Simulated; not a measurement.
Reaction (formal exchange of groups at a Ga–C bond): `[CH3][GaH][CH2]F` + `CB1CS1` → `[CH3][GaH][B]1CS1` + `CCF`

Computed with an electronic-structure code on PBE0-D4/def2-TZVP structures; ΔE is electronic, products minus reactants. CBS: MP2 limit from def2 TZ/QZ plus the TZ coupled-cluster correction, frozen cores. Functionals use def2-TZVPP. B3LYP here is the variant with VWN-RPA as its local correlation; programs differ in this. For Ga outer-core shells are correlated without core-valence functions, which leaves a few kJ/mol of doubt a bond. Scalar relativity is left out up to krypton. Each species was taken in one conformer, which may not be the lowest.

(1) Is it downhill or uphill in electronic energy at CCSD(T)/CBS, and by how much? (An estimate is asked.)

(2) What do these levels give: PBE0-D4, B3LYP-D4, ωB97X-V, ωB97M-V, PBE, r2SCAN, HF/def2-TZVPP, MP2/def2-TZVPP, CCSD/def2-TZVPP, CCSD(T)/def2-TZVPP, HF/def2-QZVPP, MP2/CBS(def2)? (An estimate is asked.)

Largest T1 diagnostic among the species: 0.015.

## Answers

(1) The program gave: Nearly level: ΔE = -0.03 eV.

(2) Computed: PBE0-D4 -0.01, B3LYP-D4 0.04, ωB97X-V 0.02, ωB97M-V 0.05, PBE 0.01, r2SCAN 0.02, HF/def2-TZVPP -0.03, MP2/def2-TZVPP -0.01, CCSD/def2-TZVPP -0.03, CCSD(T)/def2-TZVPP -0.04, HF/def2-QZVPP -0.02, MP2/CBS(def2) 0.00 eV.

Wall-clock times of runs on species here (8 to 11 atoms): PBE0-D4/def2-TZVPP single point (4 runs), 1.6 to 2.8 s each; PBE0-D4/def2-TZVP vibrational analysis (3 runs), 30 s to 1.9 min each. They ran on 2 to 4 threads of various AMD EPYC and Intel Xeon processors (where recorded). Some hosts were shared with other jobs. The program was a development build.
